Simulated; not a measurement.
Basis sets compared for ZrCp(SMe)3 (C₈H₁₄S₃Zr). Total charge 0; singlet. Geometry PBE-D4/def2-SVP. The program on 2 threads of AMD EPYC 7R13 on a shared host and a share (18 GiB) of an NVIDIA H100 80GB HBM3; times are rough, and most runs start from earlier orbitals.

Cartesian coordinates in Å:
```
Zr 0.111 0.593 -0.251
C -0.132 -1.921 -0.135
C -1.346 -1.358 0.357
C -1.051 -0.678 1.580
C 0.343 -0.817 1.839
C 0.913 -1.578 0.775
H -0.018 -2.501 -1.059
H -2.334 -1.446 -0.108
H -1.777 -0.137 2.201
H 0.889 -0.409 2.698
H 1.971 -1.854 0.679
S -1.799 1.718 -1.285
C -2.741 0.486 -2.273
H -3.229 1.027 -3.107
H -3.529 0.014 -1.651
H -2.079 -0.293 -2.698
S 1.542 0.320 -2.218
C 2.857 -0.940 -1.990
H 3.499 -0.694 -1.122
H 3.482 -0.944 -2.903
H 2.422 -1.950 -1.856
S 1.120 2.447 0.986
C 0.338 2.680 2.631
H -0.343 3.550 2.579
H 1.130 2.889 3.376
H -0.241 1.794 2.956
```

In the def2 sets Zr takes a core potential; there is no spin–orbit coupling. Single mean-field runs in def2-TZVP are fitted with def2-universal-jkfit.

Binding counts from free atoms (Zr triplet, C triplet, H doublet, S triplet) in the same basis, without a counterpoise term.

```
           level  functions  energy (Eh)  HOMO (eV)  LUMO (eV)  binding per atom (eV)  wall time
 PBE-D4/def2-SVP        267   -1553.5765      -5.46      -2.36                      –        2 s
PBE0-D4/def2-SVP        267   -1553.6938      -6.57      -1.67                   4.42        2 s
```

**Question.** Estimate the rows for PBE-D4/def2-TZVP, PBE0-D4/def2-TZVP (with forces).

**Answer.** 
```
                          level  functions  energy (Eh)  HOMO (eV)  LUMO (eV)  binding per atom (eV)  wall time
               PBE-D4/def2-TZVP        483   -1554.3365      -5.52      -2.44                      –      2.9 s
PBE0-D4/def2-TZVP (with forces)        483   -1554.4443      -6.59      -1.70                   4.38      3.9 s
```
